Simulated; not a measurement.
Computed with an electronic-structure code on PBE0-D4/def2-TZVP structures; ΔE is electronic, products minus reactants. CCSD(T)/CBS adds triple-zeta CCSD(T) − MP2 to the extrapolated MP2 energy (def2 sets, frozen cores). This one scheme is used for every species. Double bonds are as drawn, so ΔE can hold a change between cis and trans. DFT in def2-TZVPP. B3LYP here is the variant with VWN-RPA as its local correlation; programs differ in this. For Ge outer-core shells are correlated without core-valence functions, which leaves a few kJ/mol of doubt a bond. Scalar relativity is left out up to krypton.

`C/[C]([GeH3])=C\F` + `N[SiH3]` → `[SiH3][NH][GeH3]` + `C/C=C\F`  (ligand exchange at a Ge–C bond)

| level | ΔE (kJ/mol) | difference from CCSD(T)/CBS |
| --- | --- | --- |
| PBE-D4 | -12.1 | 4.0 |
| r2SCAN-D4 | -15.4 | 0.7 |
| PBE0-D4 | -15.0 | 1.1 |
| B3LYP-D4 | -19.1 | -3.0 |
| ωB97X-V | -18.8 | -2.7 |
| ωB97M-V | -17.3 | -1.2 |
| B2PLYP | -19.5 | -3.4 |
| PBE | -12.9 | 3.2 |
| r2SCAN | -15.7 | 0.4 |
| PBE0 | -15.8 | 0.3 |
| B3LYP | -20.4 | -4.3 |
| HF/def2-TZVPP | -32.2 | -16.1 |
| MP2/def2-TZVPP | -15.2 | 0.9 |
| SCS-MP2/def2-TZVPP | -19.5 | -3.4 |
| CCSD/def2-TZVPP | -19.8 | -3.7 |
| CCSD(T)/def2-TZVPP | -17.6 | -1.5 |
| HF/def2-QZVPP | -33.2 | -17.1 |
| MP2/def2-QZVPP | -14.7 | 1.4 |
| SCS-MP2/def2-QZVPP | -19.2 | -3.1 |
| HF/CBS(def2) | -33.3 | -17.2 |
| MP2/CBS(def2) | -13.7 | 2.4 |
| CCSD/CBS(def2) | -18.3 | -2.2 |
| CCSD(T)/CBS | -16.1 | 0 |

Largest T1 diagnostic among the species: 0.012.

In def2-TZVPP, CCSD(T) changes the Hartree–Fock value by +14.6 kJ/mol (the triples alone add +2.2 kJ/mol) and MP2 changes it by +17.0 kJ/mol.

CCSD(T)/CBS has its own doubt, a few kJ/mol and more with outer-core shells, so smaller differences from it don't rank the levels.

Wall times of runs on species here (7 to 12 atoms): PBE-D4/def2-TZVPP single point (4 runs), 0.65 to 3.2 s each; B97M-V/def2-TZVPP single point (2 runs), 2 to 9 s each; MP2/def2-QZVPP single point (3 runs), 19 to 36 s each; CCSD(T)/def2-TZVPP single point (4 runs), 3.6 s to 6.5 min each. They ran on 2 to 4 threads of Arm Neoverse V1 or Arm Neoverse V2 (where recorded). Some hosts were shared, and the program was a development build.
